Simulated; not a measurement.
fac-MnBr3(THF)3 (C12H24Br3MnO3). The state is a quintet with charge 0. Geometry PBE-D4/def2-SVP.

Cartesian coordinates in Å:
```
Br -1.383 0.534 3.151
Br 1.836 -1.085 2.911
Br 1.093 2.708 1.906
C 1.793 -1.172 -0.675
C 3.142 -1.179 -1.380
C 4.028 -0.475 -0.344
C 3.120 0.635 0.172
C -0.127 1.908 -1.385
C -0.989 3.024 -1.969
C -1.647 3.589 -0.704
C -1.935 2.320 0.091
C -2.060 -1.213 0.017
C -2.757 -2.567 0.068
C -2.322 -3.074 1.448
C -0.865 -2.628 1.507
Mn 0.370 0.392 1.568
O 1.754 0.110 0.020
O -0.870 1.392 -0.255
O -0.798 -1.406 0.709
H 0.912 -1.217 -1.342
H 1.725 -1.979 0.085
H 3.478 -2.206 -1.622
H 3.097 -0.598 -2.325
H 4.272 -1.170 0.485
H 4.973 -0.080 -0.763
H 3.271 0.884 1.239
H 3.175 1.565 -0.430
H 0.067 1.072 -2.089
H 0.844 2.303 -1.016
H -0.390 3.769 -2.528
H -1.756 2.613 -2.660
H -0.926 4.219 -0.145
H -2.559 4.185 -0.902
H -1.925 2.463 1.188
H -2.906 1.859 -0.203
H -1.841 -0.838 -1.000
H -2.645 -0.441 0.562
H -3.854 -2.478 -0.049
H -2.379 -3.237 -0.734
H -2.904 -2.565 2.244
H -2.435 -4.168 1.580
H -0.499 -2.398 2.525
H -0.177 -3.372 1.047
```

Single mean-field runs in def2-SVP, def2-TZVP are fitted with def2-universal-jkfit. At r2SCAN-D4/def2-TZVP, PBE0-D4/def2-SVP, PBE0-D4/def2-TZVP the charge 0 quintet is spin-contaminated (final ⟨S²⟩ up to 6.28, 6.00 for a pure state). Another isomer (quintet) lies 0.37 eV lower at PBE0-D4/def2-TZVP; other spin states weren't run for this one.

Problem. Estimate the α-spin orbital energies around the gap (eV) with PBE-D4/def2-SVP, PBE-D4/def2-TZVP, r2SCAN-D4/def2-TZVP, PBE0-D4/def2-SVP, PBE0-D4/def2-TZVP.

Solution. 
```csv
orbital,PBE-D4/def2-SVP,PBE-D4/def2-TZVP,r2SCAN-D4/def2-TZVP,PBE0-D4/def2-SVP,PBE0-D4/def2-TZVP
HOMO−9,-6.79,-6.91,-7.30,-8.46,-8.51
HOMO−8,-6.38,-6.50,-6.89,-8.07,-8.12
HOMO−7,-6.26,-6.38,-6.75,-7.91,-7.97
HOMO−6,-5.88,-6.04,-6.50,-7.58,-7.68
HOMO−5,-5.76,-5.93,-6.38,-7.38,-7.49
HOMO−4,-5.58,-5.78,-6.10,-6.97,-7.10
HOMO−3,-5.54,-5.74,-6.07,-6.90,-7.04
HOMO−2,-5.42,-5.63,-5.96,-6.79,-6.94
HOMO−1,-5.37,-5.56,-5.92,-6.68,-6.83
HOMO,-4.64,-4.78,-5.29,-6.30,-6.41
LUMO,-4.24,-4.36,-4.70,-4.19,-4.22
LUMO+1,-0.05,-0.44,0.12,0.78,0.35
LUMO+2,0.66,0.16,0.74,1.54,0.97
LUMO+3,0.75,0.25,0.83,1.62,1.06
LUMO+4,0.86,0.43,0.89,1.72,1.36
LUMO+5,0.94,0.56,1.13,1.99,1.49
β HOMO,-5.40,-5.60,-5.90,-6.70,-6.84
β LUMO,-3.00,-3.22,-2.69,-1.15,-1.37
```

Wall times with 43 atoms in the input: PBE-D4/def2-SVP single point, 7.5 s; PBE0-D4/def2-SVP single point, 10 s; PBE-D4/def2-TZVP single point, 12 s; PBE0-D4/def2-TZVP single point, 13 s; r2SCAN-D4/def2-TZVP single point, 14 s. They ran on one NVIDIA H100 GPU, with 4 threads of AMD EPYC 7R13. Launch command: `dft run in.yaml --threads 4 --pin off --events-out ev --progress --plain --max-ram 66560MiB --backend cuda --devices 0, --max-vram 37GiB`. This isn't a like-for-like benchmark. The hosts and some GPUs were shared with other jobs. The program was a development build.
